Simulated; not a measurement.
Trial structure: [iminoborane]+ (intended: bonds B1–N2, B1–H3, N2–H4), bond B1-N2 stretched by 0.9 A.

```xyz
4

B      1.0314     0.0202     0.0304
N     -1.1067    -0.0306    -0.0338
H      2.1698     0.0449     0.0644
H     -2.0945    -0.0345    -0.0610
```
Charge +1, spin multiplicity 2.

Where does a relaxation with PBE/6-31G, unrestricted take it?

After 8 energy evaluations the energy has fallen by 131.5 kcal/mol and the intended bonds are there. Against the start: Newly counted as bonds: B1–N2 (2.14 → 1.33 Å). The end point (C∞v): minimum.

Final geometry:
Distances (Å): B1–N2 1.327, B1–H3 1.179, N2–H4 1.025; angles (°): N2–B1–H3 180.0, B1–N2–H4 180.0.

At the end point <S²> = 0.75. This linear structure has bending modes that are not degenerate, as happens for one component of a Π or Δ state; one real determinant describes such a state only in part. The multiplicity was held at 2; other spin states were not compared, and one may lie lower. Bonds are judged by distance (1.2 times the sum of covalent radii, 1.32 for bridging hydrogen, 1.5 where pieces are held stiffly; atoms across a flat four-ring of two O, N, S or halogen bridges, and doubly bridged s-block atoms, are not joined).
